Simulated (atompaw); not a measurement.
## How hard is this titanium PAW (atompaw) potential?

```json
{
  "Element": "Ti (Z = 22)",
  "Generator": "atompaw 4.2.0.5",
  "Type": "PAW",
  "Functional": "LDA (PW92)",
  "Relativity": "scalar-relativistic",
  "Frozen core": "[Ar]",
  "Valence charge": "4",
  "Reference configuration": "3d2 4s1.75 4p0.25",
  "Partial waves": "4s (bound): rc 2.65 bohr; 4s channel at 2 Ry: rc 3.00 bohr; 4p (bound): rc 3.00 bohr; 4p channel at 4.85 Ry: rc 3.00 bohr; 3d (bound): rc 3.00 bohr; 3d channel at 1.75 Ry: rc 1.85 bohr",
  "Local potential": "ultrasoft scheme with l = 3 at -0.5 Ry, radius 2.60 bohr",
  "Core correction": "smooth core density matched at 3.00 bohr",
  "Augmentation charge": "sinc compensation charge, radius 2.85 bohr; PAW radius 3.00 bohr; waves and projectors: custom rrkj gramschmidtortho"
}
```

The pseudo-atom Hamiltonian at the reference potential is diagonalised in spherical Bessel functions j_l(qr) that vanish at 20 bohr, with q² up to the cutoff. All-electron valence levels (Ry): 4s -0.3530, 4p -0.1257, 3d -0.3518.

How do the lowest levels (Ry) of each channel move with the cutoff, and are there ghosts?

```csv
cutoff (Ry),s #1,s #2,p #1,d #1,f #1,Σ f·Δε (mRy)
8,-0.3529,-0.0076,-0.1257,-0.3462,0.0967,11.4
10,-0.3530,-0.0076,-0.1257,-0.3511,0.0967,1.6
12,-0.3530,-0.0076,-0.1257,-0.3517,0.0967,0.3
15,-0.3530,-0.0076,-0.1257,-0.3517,0.0967,0.3
18,-0.3530,-0.0076,-0.1257,-0.3518,0.0967,0.1
400,-0.3530,-0.0076,-0.1257,-0.3518,0.0967,0.0
```

Result: no extra level below or beside the all-electron valence levels (s, p, d, f tested); 10 mRy is reached at 10 Ry and 1 mRy at 12 Ry.

Cost: the atompaw run behind this took 7.5 s (wall time) on one thread (processor not recorded).
